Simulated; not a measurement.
Reaction (cleavage of the Si–Si bond): `C=N[SiH](C)[SiH3]` + `[NH2][GaH][SiH3]` → `[SiH3][NH][GaH][SiH3]` + `C=N[SiH2]C`

Program: an electronic-structure code. Geometries: PBE0-D4/def2-TZVP. ΔE: electronic, gas phase. CBS: MP2 limit from def2 TZ/QZ plus the TZ coupled-cluster correction, frozen cores. DFT in def2-TZVPP. For Ga outer-core shells are correlated without core-valence functions, which leaves a few kJ/mol of doubt a bond. Scalar relativity is left out up to krypton. Each species was taken in one conformer, which may not be the lowest.

Task: Is it downhill or uphill in electronic energy at CCSD(T)/CBS, and by how much? (An estimate is asked.)

Result: the program gave: Downhill: ΔE = -59.4 kJ/mol.

Task: What do these levels give: ωB97X-V, B2PLYP, PBE, r2SCAN, HF/def2-TZVPP, SCS-MP2/def2-TZVPP, CCSD/def2-TZVPP, CCSD(T)/def2-TZVPP, MP2/def2-QZVPP, HF/CBS(def2), MP2/CBS(def2), CCSD/CBS(def2)? (An estimate is asked.)

Result: Computed: ωB97X-V -55.8, B2PLYP -62.6, PBE -38.6, r2SCAN -51.5, HF/def2-TZVPP -79.4, SCS-MP2/def2-TZVPP -71.1, CCSD/def2-TZVPP -63.2, CCSD(T)/def2-TZVPP -60.8, MP2/def2-QZVPP -67.4, HF/CBS(def2) -80.8, MP2/CBS(def2) -66.4, CCSD/CBS(def2) -61.8 kJ/mol.

Largest T1 diagnostic among the species: 0.015.

From PBE to PBE0 (25 % exact exchange), in def2-TZVPP and without D4, ΔE moves by −7.3 kJ/mol. In def2-TZVPP, CCSD(T) changes the Hartree–Fock value by +18.6 kJ/mol (the triples alone add +2.4 kJ/mol) and MP2 changes it by +11.6 kJ/mol.

Wall-clock times of runs on species here (9 to 14 atoms): PBE0-D4/def2-TZVPP single point (4 runs), 2.5 to 7 s each; MP2/def2-QZVPP single point (4 runs), 20 to 60 s each; PBE0-D4/def2-TZVP relaxation (4 runs), 20 to 98 s each; CCSD(T)/def2-TZVPP single point (4 runs), 75 s to 22 min each. They ran on 2 to 4 threads of various Arm Neoverse processors (where recorded). Some hosts were shared, and the program was a development build.
